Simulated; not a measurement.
# Strength of the C–Si bond: C2H8OSi2 → C2H5OSi + SiH3

Species: C2H8OSi2 `O[SiH2]/C=C/[SiH3]`, singlet; C2H5OSi `[H]/[C]=C/[SiH2]O`, doublet; SiH3 (silyl radical) `[SiH3]`, doublet. 

Shapes, held fixed at every level: PBE0-D4/def2-TZVP. Flexible molecules stand in one conformer, not always the lowest. Programs: an electronic-structure code. The zero-point and thermal change to 298 K, harmonic and unscaled (PBE0-D4/def2-TZVP), is -16.5 kJ/mol.

Task: Estimate ΔH(298 K) of this reaction.

Result: B2PLYP/def2-TZVPP gives ΔH(298 K) = +376.6 kJ/mol; the levels span +276.7 to +425.0. The median of the levels is +376.5. Hartree–Fock misses the correlation of the pair that is broken and comes out low. No measured value is set beside it here. Spin contamination: C2H5OSi (⟨S²⟩ up to 0.92). Open shells run unrestricted unless RO is named. Core time is wall time times threads, on shared x86 and Arm servers, and rough.

```csv
level,kind,ΔH(298 K) (kJ/mol),core time (sum over the molecules)
HF/def2-TZVPP,Hartree–Fock,+276.7,–
SPW92/def2-TZVPP,LDA,+425.0,14 s
B3LYP-D4/def2-TZVPP,global hybrid,+375.8,37 s
BHLYP-D4/def2-TZVPP,global hybrid,+376.5,29 s
r2SCAN0-D4/def2-TZVPP,global hybrid,+362.4,43 s
wB97X-V/def2-TZVPP,range-separated hybrid,+395.1,64 s
B2PLYP/def2-TZVPP,double hybrid,+376.6,58 s
```

Time and hardware: 24 timed runs behind this (inputs of 4 to 13 atoms) needed 0.35 s to 4.1 min of wall time each (median 6 s), on 2 to 4 threads of AMD EPYC 7R13 (where recorded), plus one NVIDIA H100 GPU for one of the runs. Some hosts and some GPUs were shared, and the program was a development build.
